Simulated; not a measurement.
The numbers below are computed, except where a source is named.
Q: All-electron atom: the nobelium ion No56+ in [Kr] 4d10. Level of theory: Dirac Kohn-Sham, relativistic LDA (MacDonald-Vosko exchange, VWN5 correlation), spin-unpolarised, spherical densities, finite nucleus; Fermi nuclear charge, rms radius 5.9 fm (estimated from 0.836 A^(1/3) + 0.57 fm) (a radial shooting solver on a logarithmic mesh with Libxc functionals). Some entries of the table are withheld. Estimate them.

| orbital | occ. | eigenvalue (hartree) | <r> (bohr) | <r^2> (bohr^2) |
|---|---|---|---|---|
| 1s1/2 | 2 | -5554.940 | 0.01169 | 0.0001951 |
| 2s1/2 | 2 | -1168.424 | 0.04811 | 0.002819 |
| 2p1/2 | 2 | -1136.112 | 0.03828 | (1) |
| 2p3/2 | 4 | -901.9544 | 0.04990 | (2) |
| 3s1/2 | 2 | -382.8453 | 0.1251 | 0.01807 |
| 3p1/2 | 2 | (3) | (4) | 0.01600 |
| 3p3/2 | 4 | (5) | (6) | 0.02168 |
| 3d3/2 | 4 | (7) | 0.1170 | 0.01601 |
| 3d5/2 | 6 | (8) | 0.1226 | 0.01747 |
| 4s1/2 | 2 | (9) | 0.2559 | 0.07404 |
| 4p1/2 | 2 | -163.7401 | 0.2508 | 0.07170 |
| 4p3/2 | 4 | -145.5246 | 0.2819 | 0.09018 |
| 4d3/2 | 4 | -135.1763 | 0.2692 | (10) |
| 4d5/2 | 6 | -131.6950 | 0.2774 | (11) |

A: 
(1) 2p1/2 <r^2> (bohr^2): 0.001888
(2) 2p3/2 <r^2> (bohr^2): 0.003038
(3) 3p1/2 eigenvalue (hartree): -367.9786
(4) 3p1/2 <r> (bohr): 0.1166
(5) 3p3/2 eigenvalue (hartree): -311.5337
(6) 3p3/2 <r> (bohr): 0.1366
(7) 3d3/2 eigenvalue (hartree): -288.6979
(8) 3d5/2 eigenvalue (hartree): -277.9095
(9) 4s1/2 eigenvalue (hartree): -170.5455
(10) 4d3/2 <r^2> (bohr^2): 0.08320
(11) 4d5/2 <r^2> (bohr^2): 0.08812

The run behind this took 0.08 s on one thread (processor not recorded).
